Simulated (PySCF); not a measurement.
## Ionising AtC

UHF-CCSD; PySCF, scalar-relativistic core potentials, basis sets At def2-SVPD with ECP60, C def2-SVPD. Neutral (UHF): doublet (π ↑), Re = 2.177 Å, ωe = 551 cm⁻¹, De = 2.01 eV.

AtC⁺ (RHF): singlet (closed shell), Re = 2.020 Å, ωe = 751 cm⁻¹. The energies at the minima are -299.24795 hartree for AtC and -298.94615 for AtC⁺.

**Question.** Work out the adiabatic ionisation energy, without and with harmonic zero-point energies (1 hartree = 27.2114 eV, 1 eV = 8065.5 cm⁻¹), and the change of the bond length.

**Answer.** At CCSD: 0.30180 hartree = 8.212 eV between the minima; the zero-point term (751.0 − 551.0)/2 cm⁻¹ = +0.012 eV makes it 8.225 eV. Re changes by -15.7 pm against the neutral. The electron leaves a π orbital, and the shorter bond of the ion fits an antibonding orbital, or a change in how ionic the bond is.

AtC⁻ (UHF): triplet (π ↑↑), Re = 2.472 Å, ωe = 311 cm⁻¹. The energies at the minima are -299.24795 hartree for AtC and -299.31551 for AtC⁻.

**Question.** Work out the adiabatic electron affinity, without and with harmonic zero-point energies (1 hartree = 27.2114 eV, 1 eV = 8065.5 cm⁻¹), and the change of the bond length.

**Answer.** At UHF-CCSD: 0.06756 hartree = 1.838 eV between the minima; the zero-point term (551.0 − 311.0)/2 cm⁻¹ = +0.015 eV makes it 1.853 eV. Re changes by +29.5 pm against the neutral. The electron enters a π orbital, and the ion is left as a loose complex of an ion and an atom.

Correlated steps freeze 5 core orbitals. Correlated levels converge slowly with the basis: in double zeta they bind strong bonds too weakly, by up to about 1 eV, and carry superposition errors of some tenths. These are scalar-relativistic numbers at best; spin–orbit coupling would shift them, the dissociation energy most. The CCSD T1 diagnostic is raised in AtC⁺, a sign that a single reference may not be enough there. States were picked by a PBE0 search and need not be the measured ground states.

Neutral and ion stand on different kinds of reference determinant, which adds to the error of the difference.
